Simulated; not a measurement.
Ideal-gas functions of FH2InO2, SMILES `[OH][In]([OH])[F]` at 298.15 K and 1 bar, from a frequency run at PBE0-D4/def2-TZVP.

Molar mass 167.83 g/mol, point group Cs (symmetry number 1), electronic degeneracy 1, moments of inertia 98.244, 108.671, 206.914 u Å². Harmonic wavenumbers (cm⁻¹, unscaled): 106, 126, 144, 281, 310, 591, 611, 642, 848, 864, 3876, 3879.

Use S(trans) = R[1.5 ln M + 2.5 ln T − 1.1517]; rotational temperatures θ = 24.2544 K / I; S(rot) = R[ln(√π/σ · √(T³/θAθBθC)) + 1.5]; for each mode x = 1.438777 ν̃/T, S = R[x/(eˣ − 1) − ln(1 − e⁻ˣ)] and H = RT x/(eˣ − 1); 1 cm⁻¹ = 0.0119627 kJ/mol; R = 8.31446 J/(mol·K).

By hand: the entropy, in J/(mol·K).

Translation 172.7. Rotation: θ = 0.2469, 0.2232, 0.1172 K, giving 109.3. Vibration, mode by mode: 13.98, 12.58, 11.51, 6.39, 5.70, 1.95, 1.80, 1.60, 0.72, 0.67, 0.00, 0.00, in all 56.9. Electronic 0.0. Sum 338.9 J/(mol·K).

By hand: H − E and G − E in kJ/mol, counted from the electronic energy.

Zero-point energy ½ × 12278 × 0.0119627 = 73.4; thermal vibration 9.2; translation, rotation and pV give 4 RT = 9.9. H − E = 92.5 kJ/mol, and G − E = 92.5 − 298.15 × 338.9/1000 = -8.5 kJ/mol.

Vibration gives 17 % of the entropy, 38.1 J/(mol·K) of it from the modes under 150 cm⁻¹: soft modes count most, and the harmonic formula is weakest for them. The sum counts one conformer and one mirror image; others add a mixing term.

Wall-clock times of runs on this molecule (6 atoms): PBE0-D4/def2-TZVP relaxation, 18 s; PBE0-D4/def2-TZVP vibrational analysis, 67 s. They ran on 2 threads (processor not recorded). The program was a development build.
